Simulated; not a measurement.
The numbers below are computed, except where a source is named.
Db I, 105 electrons, occupied as [Rn] 5f14 6d3 7s1 7d1 (not the ground configuration).

Level of theory: scalar-relativistic Kohn-Sham, Wu-Cohen GGA, spin-polarised, spherical densities, finite nucleus; open shells are filled with parallel spins first (spin-orbit coupling, left out, can overturn this in heavy ions); Fermi nuclear charge, rms radius 5.96 fm (estimated from 0.836 A^(1/3) + 0.57 fm) (a radial shooting solver on a logarithmic mesh with Libxc functionals).

Energy parts (hartree):
total: -39445.7364
kinetic: 49643.0197
electron-nucleus: -102822.7747
Hartree: 14334.9994
exchange-correlation: -600.9808

Orbitals (lengths in bohr, moments of r in powers of bohr; <r^-3> diverges for s and p1/2; r(max) is where P^2 peaks):
| orbital | occ. | eigenvalue (hartree) | <r^4> | <r^-3> | r(max) |
|---|---|---|---|---|---|
| 1s up | 1 | -5939.450 | 9.319e-08 | - | 0.006215 |
| 1s down | 1 | -5939.450 | 9.319e-08 | - | 0.006215 |
| 2s up | 1 | -1172.320 | 0.00001185 | - | 0.03880 |
| 2s down | 1 | -1172.318 | 0.00001185 | - | 0.03880 |
| 2p up | 3 | -919.0298 | 0.00001275 | 85370 | 0.03476 |
| 2p down | 3 | -919.0279 | 0.00001275 | 85370 | 0.03476 |
| 3s up | 1 | -308.2435 | 0.0004180 | - | 0.1112 |
| 3s down | 1 | -308.2429 | 0.0004180 | - | 0.1112 |
| 3p up | 3 | -239.9169 | 0.0005656 | 21840 | 0.1176 |
| 3p down | 3 | -239.9163 | 0.0005656 | 21840 | 0.1176 |
| 3d up | 5 | -192.4899 | 0.0004478 | 2102 | 0.09689 |
| 3d down | 5 | -192.4887 | 0.0004478 | 2102 | 0.09689 |
| 4s up | 1 | -84.62421 | 0.007947 | - | 0.2463 |
| 4s down | 1 | -84.62255 | 0.007947 | - | 0.2463 |
| 4p up | 3 | -62.44127 | 0.01204 | 6148 | 0.2703 |
| 4p down | 3 | -62.43967 | 0.01204 | 6148 | 0.2703 |
| 4d up | 5 | -44.36787 | 0.01469 | 552.6 | 0.2728 |
| 4d down | 5 | -44.36600 | 0.01469 | 552.6 | 0.2728 |
| 4f up | 7 | -26.69308 | 0.01414 | 128.8 | 0.2316 |
| 4f down | 7 | -26.69140 | 0.01413 | 128.8 | 0.2316 |
| 5s up | 1 | -20.39895 | 0.1227 | - | 0.4961 |
| 5s down | 1 | -20.39531 | 0.1227 | - | 0.4961 |
| 5p up | 3 | -13.16707 | 0.2151 | 1659 | 0.5604 |
| 5p down | 3 | -13.16389 | 0.2151 | 1659 | 0.5604 |
| 5d up | 5 | -6.81612 | 0.3975 | 127.4 | 0.6208 |
| 5d down | 5 | -6.81257 | 0.3964 | 127.5 | 0.6208 |
| 6s up | 1 | -3.24713 | 2.745 | - | 1.022 |
| 6s down | 1 | -3.22426 | 2.679 | - | 1.020 |
| 6p up | 3 | -1.53718 | 7.778 | 261.3 | 1.253 |
| 6p down | 3 | -1.48837 | 7.341 | 270.0 | 1.245 |
| 5f up | 7 | -1.02459 | 1.868 | 17.93 | 0.7220 |
| 5f down | 7 | -1.01161 | 1.744 | 18.13 | 0.7214 |
| 7s up | 1 | -0.39943 | 133.0 | - | 2.553 |
| 7s down | 0 | -0.29592 | 142.3 | - | 2.564 |
| 6d up | 3 | -0.28765 | 73.37 | 8.113 | 1.826 |
| 6d down | 0 | -0.19535 | 72.92 | 8.792 | 1.772 |
| 7d up | 1 | -0.02886 | 24630 | 0.1875 | 10.02 |

The highest occupied level is 7d up at -0.785 eV. The configuration is held as typed, so some empty levels lie below it. The density falls to 0.001 e/bohr^3 at r = 4.44 bohr.

Run time: the calculation behind this needed 0.44 s on one thread (processor not recorded).
